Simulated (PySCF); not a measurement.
# Working out the ionisation energy of At

At [Xe] 4f14 5d10 6s2 6p5 (2P) → At⁺ [Xe] 4f14 5d10 6s2 6p4 (3P). Computed with PySCF 2.14 in aug-cc-pVTZ-PP with one added diffuse shell each of d, f type with ECP60MDF (6s5p5d3f, 67 functions), with scalar relativity through the core potential. Frozen: 5s2 5p6 5d10. Energies in hartree (1 hartree = 27.21139 eV):

```tsv
part	At (lower)	At⁺ (upper)
UHF	-261.360508	-261.030322
MP2 opposite-spin	-0.078218	-0.057962
MP2 same-spin	-0.023073	-0.017179
```

Problem. What does Hartree-Fock give?

Solution. (-261.030322) − (-261.360508) = 0.330186 hartree = 8.985 eV.

Problem. What do MP2 and SCS-MP2 (6/5 opposite-spin, 1/3 same-spin) give?

Solution. The opposite-spin parts differ by 0.551 eV and the same-spin parts by 0.160 eV. MP2: 8.985 + (0.551) + (0.160) = 9.696 eV. SCS-MP2: 8.985 + 1.2 × (0.551) + (0.160)/3 = 9.700 eV.

Reference: 9.318 eV (measured; NIST Atomic Spectra Database, ionization energies), between the lowest levels; spin-orbit coupling is absent from the calculation.

What remains against the reference includes basis incompleteness, the frozen core and correlation beyond second order.
